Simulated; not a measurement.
Reactions of `C[SiH2][O][ZnH]`.

Calculated with an electronic-structure code (gas phase, PBE0-D4/def2-TZVP geometries, no zero-point term in ΔE). CCSD(T)/CBS is the MP2 limit (def2-TZVPP, def2-QZVPP) plus CCSD(T) − MP2 in def2-TZVPP, frozen cores. This one scheme is used for every species. DFT in def2-TZVPP. B3LYP here is the variant with VWN-RPA as its local correlation; programs differ in this. Elements past krypton have def2 core potentials. For Sn outer-core shells are correlated without core-valence functions, which leaves a few kJ/mol of doubt a bond. Scalar relativity is left out up to krypton. One conformer a species, not always the lowest.

| reaction | CCSD(T)/CBS(def2) (kcal/mol) |
| --- | --- |
| `C[SiH2][O][ZnH]` + `FC[SiH2][SnH3]` → `F[SiH2][O][ZnH]` + `CC[SiH2][SnH3]` | -53.9 |
| `C[SiH2][O][ZnH]` + `CBOC` → `CO[BH][ZnH]` + `CO[SiH2]C` | 51.7 |
| `C[SiH2][O][ZnH]` + `C#COC` → `[SiH3][O][ZnH]` + `C#COCC` | 7.9 |
| `C[SiH2][O][ZnH]` + `C[SiH](F)[SiH2]F` → `C[SiH](F)[ZnH]` + `C[SiH2]O[SiH2]F` | -18.2 |
| `C[SiH2][O][ZnH]` + `[NH2][Sn][OH]` → `C[O][Sn][NH2]` + `[SiH3][O][ZnH]` | ? |
| `C[SiH2][O][ZnH]` + `FCO[SiH3]` → `C[SiH2]O[SiH3]` + `FC[O][ZnH]` | -3.2 |
| `C[SiH2][O][ZnH]` + `CB(C)[SiH2]N` → `C[B](C)[ZnH]` + `C[SiH2]O[SiH2]N` | ? |
| `C[SiH2][O][ZnH]` + `S[CH2][ZnH]` → `CS[CH2][ZnH]` + `[SiH3][O][ZnH]` | 12.0 |

Task: Fill in the missing values. (Estimate.)

Result: the program gave: `C[SiH2][O][ZnH]` + `[NH2][Sn][OH]` → `C[O][Sn][NH2]` + `[SiH3][O][ZnH]`: +24.7 kcal/mol; `C[SiH2][O][ZnH]` + `CB(C)[SiH2]N` → `C[B](C)[ZnH]` + `C[SiH2]O[SiH2]N`: -11.1 kcal/mol.

Largest T1 diagnostic: 0.017, for `C[O][Sn][NH2]`.

Wall times of runs on species here (6 to 15 atoms): PBE0-D4/def2-TZVPP single point (23 runs), 0.95 to 6.5 s each on 2 to 4 threads, plus one NVIDIA H100 GPU for one of the runs; PBE0-D4/def2-TZVP vibrational analysis (16 runs), 26 s to 6.1 min each on 2 to 4 threads, plus one NVIDIA H100 GPU for one of the runs. They ran on various AMD EPYC, Arm Neoverse and Intel Xeon processors (where recorded). Some hosts and some GPUs were shared, so the times are rough. The program was a development build.
